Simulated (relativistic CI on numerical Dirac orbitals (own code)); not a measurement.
Radial Dirac CI calculation of Ir47+.

Command:

```sh
python run_levels.py task.json out
```

Input:

```
atom Ir  Z=77  charge=47  electrons=30
nucleus A=193  rms_radius_fm=4.8629
hamiltonian dirac-coulomb  breit=on  qed=on  c_scale=1.25
orbitals kli  potential=per-configuration
slater_scale 1
correlation none
mixing on
grid step=0.0125 r_max=3.1
scf mixing=0.4 start=green max_iterations=150 tolerance=1e-10 node_fill=0.05
configurations
  [Ar] 3d10 4s2
  [Ar] 3d10 4s 4p
end
```

Output:

```
SCF 1: [Ar] 3d10 4s2
 iter      energy (Ha)   residual   last orbital (Ha)
    1    -15707.793064   7.00e+00   -131.62794
    2    -15819.669344   3.99e+00   -114.88438
    3    -15871.213191   2.13e-01    -95.65546
    4    -15871.453970   1.44e-01    -95.66473
    5    -15871.527134   8.75e-04    -95.13371
    6    -15871.527174   1.71e-04    -95.13449
    7    -15871.527179   2.07e-05    -95.13412
    8    -15871.527179   3.50e-07    -95.13418
    9    -15871.527179   2.43e-07    -95.13418
   10    -15871.527179   8.13e-10    -95.13418
   11    -15871.527179   2.42e-11    -95.13418
SCF 2: [Ar] 3d10 4s 4p
 iter      energy (Ha)   residual   last orbital (Ha)
    1    -15701.640502   7.00e+00   -125.84353
    2    -15814.249255   3.99e+00   -108.76867
    3    -15866.002517   2.12e-01    -89.51883
    4    -15866.252766   1.43e-01    -89.55588
    5    -15866.321748   7.15e-04    -89.02619
    6    -15866.321782   1.46e-04    -89.02590
    7    -15866.321791   1.83e-05    -89.02543
    8    -15866.321791   4.39e-07    -89.02547
    9    -15866.321791   2.94e-07    -89.02547
   10    -15866.321791   1.09e-09    -89.02547
   11    -15866.321791   2.81e-11    -89.02547
orbital energies (Ha): 2p1/2 -531.4458  2p3/2 -496.1599  3s -192.1837  3p1/2 -183.9211  3p3/2 -175.8694  3d3/2 -161.8368  3d5/2 -159.9220  4s -95.1342
configuration averages (Ha): Dirac-Coulomb, Breit, QED
  4s2                         -15871.527179   11.621220   10.398139
  4s 4p                       -15866.321791   11.631810   10.360793
levels: no., configuration, term, J, E (cm-1), weight
   1 4s2                    1S   0                0.0  1.00
   2 4s 4p                  3P*  0           686803.0  1.00
   3 4s 4p                  3P*  1           746286.7  0.80
   4 4s 4p                  3P*  2          1275393.8  1.00
   5 4s 4p                  1P*  1          1445422.6  0.80
lowest total energy -15849.507820 Ha
end: converged
```

Against the reference input this run has: SCF tolerance 1e-10, nuclear radius 4.8629 fm, speed of light × 1.25. The reference run ends at -16250.204385 Ha with Breit and QED terms. With a changed speed of light or nuclear radius the levels are not those of the real ion, and the QED model is not rescaled.
